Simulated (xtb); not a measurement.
CH$_{3}$S, charge -1, singlet, from a rough starting geometry (a state made from the parent by changing its charge).

The xtb input:
```
$ xtb mol.xyz --gfn 2 --chrg -1 --opt vtight --json

# file mol.xyz
5

C     -0.10424163    -0.02301889     0.01206514
S      1.67943677     0.08693160     0.00032018
H     -0.50377137    -0.60292214    -0.81713958
H     -0.55637587    -0.40603376     0.95480958
H     -0.54317080     1.03125161    -0.08079496
```

Task: What does this run give for the total energy at the end of the optimisation, HOMO-LUMO gap?

Result: 
The total energy at the end of the optimisation is -7.1033 Eh and the HOMO-LUMO gap comes out as 4.31 eV.
